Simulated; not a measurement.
Md75+, configuration [Ar] 3d8 (the NIST ground configuration). Method: scalar-relativistic Kohn-Sham, PBE, spin-unpolarised, spherical densities, point nucleus; computed with a radial shooting solver on a logarithmic mesh with Libxc functionals.

Unscreened Slater integrals over Kohn-Sham orbitals (cm^-1). Empty in this configuration: 4s.

\begin{tabular}{lr}
integral & value \\ \hline
F0(3d,3d) & 1687200 \\
F2(3d,3d) & 869370 \\
F4(3d,3d) & 561750 \\
F0(3d,3p) & 1580300 \\
F2(3d,3p) & 759020 \\
G1(3d,3p) & 819720 \\
G3(3d,3p) & 546320 \\
F0(3d,3s) & 1617700 \\
G2(3d,3s) & 692570 \\
F0(3d,2p) & 2142000 \\
F2(3d,2p) & 635640 \\
G1(3d,2p) & 595700 \\
G3(3d,2p) & 342130 \\
F0(3d,4s) & 1004600 \\
G2(3d,4s) & 104200 \\
F0(3p,3p) & 1521100 \\
F2(3p,3p) & 755330 \\
F0(3p,3s) & 1548900 \\
G1(3p,3s) & 1008600 \\
F0(3p,2p) & 2025200 \\
F2(3p,2p) & 512700 \\
G0(3p,2p) & 209690 \\
G2(3p,2p) & 230260 \\
F0(3p,4s) & 986760 \\
G1(3p,4s) & 107110 \\
F0(3s,3s) & 1581900 \\
F0(3s,2p) & 2062400 \\
G1(3s,2p) & 219390 \\
F0(3s,4s) & 994890 \\
G0(3s,4s) & 81607 \\
F0(2p,2p) & 4235200 \\
F2(2p,2p) & 1979000 \\
F0(2p,4s) & 1144100 \\
G1(2p,4s) & 64618 \\
F0(4s,4s) & 810320 \\
\end{tabular}

Derived for the open shells (J is the average intra-shell exchange parameter used in DFT+U). 3d: Racah B = F2/49 - 5 F4/441 = 11370 cm^-1, C = 35 F4/441 = 44580 cm^-1, C/B = 3.92, F4/F2 = 0.646, J = (F2 + F4)/14 = 102200 cm^-1.

Time and hardware: the calculation behind this took 0.09 s (wall time) on one thread (processor not recorded).
